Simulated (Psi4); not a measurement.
HF$_{2}$OS, charge +1, triplet, at a GFN2-xTB geometry of the parent state (a higher spin typed on purpose: for a closed-shell molecule this is an excited state).

Input for Psi4:
```
memory 2 GB

molecule mol {
1 3
O     1.292238   -0.536346    0.124384
S    -0.122331   -0.085726    0.462428
F    -0.980179   -0.706323   -0.735271
F    -0.164806    1.398706   -0.129337
H     1.924263   -0.569057   -0.612460
}

set {
  basis 6-31g
  reference uhf
}

energy('mp2')
print_variables()
```

Predict the number of basis functions from MP2/6-31G run with Psi4 1.11.

42

Give the SCF-reference <S^2> at the level MP2/6-31G.

2.043

Estimate the nuclear repulsion energy that MP2/6-31G returns for this input.

200.6637 Eh

The <S^2> belongs to the state on which the SCF converged, which isn't shown to be the lowest triplet. The number of basis functions and the nuclear repulsion energy don't depend on that state.
